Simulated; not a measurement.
Reactions of BrH3OSiZn, SMILES `[ZnH][O][SiH2]Br`.

Isolated molecules relaxed with PBE0-D4/def2-TZVP; ΔE leaves out vibrations. CCSD(T)/CBS adds triple-zeta CCSD(T) − MP2 to the extrapolated MP2 energy (def2 sets, frozen cores). This one scheme is used for every species. For Br, Se outer-core shells are correlated without core-valence functions, which leaves a few kJ/mol of doubt a bond. Scalar relativity is left out up to krypton. Each species was taken in one conformer, which may not be the lowest.

Task: Order these by ΔE at CCSD(T)/CBS, lowest first. (Best estimate.)
A. `[ZnH][O][SiH2]Br` + `F[SiH2]C=S` → `S=C[SiH2]Br` + `F[SiH2][O][ZnH]`
B. `[ZnH][O][SiH2]Br` + `C=CCF` → `C=[CH][ZnH]` + `FCO[SiH2]Br`
C. `[ZnH][O][SiH2]Br` + `[CH3][Al]1[CH2][S]1` → `C[SiH2][O][ZnH]` + `[Br][Al]1[CH2][S]1`
D. `[ZnH][O][SiH2]Br` + `[SiH3]C[SeH]` → `[SeH][SiH2]Br` + `[SiH3]C[O][ZnH]`
E. `[ZnH][O][SiH2]Br` + `C#COCF` → `C#CO[SiH2]Br` + `FC[O][ZnH]`
F. `[ZnH][O][SiH2]Br` + `BN=CO` → `O/C=[N]/[ZnH]` + `BO[SiH2]Br`
G. `[ZnH][O][SiH2]Br` + `C[SiH](O)F` → `O[SiH](F)[SiH2]Br` + `C[O][ZnH]`

Result: C (-31.7 kJ/mol), A (-7.0 kJ/mol), E (+19.9 kJ/mol), F (+34.2 kJ/mol), B (+135.6 kJ/mol), D (+148.8 kJ/mol), G (+269.9 kJ/mol).

Largest T1 diagnostic: 0.017, for `C[O][ZnH]`.

Wall times of runs on species here: PBE0-D4/def2-TZVP vibrational analysis (19 runs), 59 s to 3 min each. They ran on 2 to 4 threads of various AMD EPYC, Arm Neoverse and Intel Xeon processors (where recorded), plus one NVIDIA H100 GPU for one of the runs. Some shared hosts and GPUs; development build.
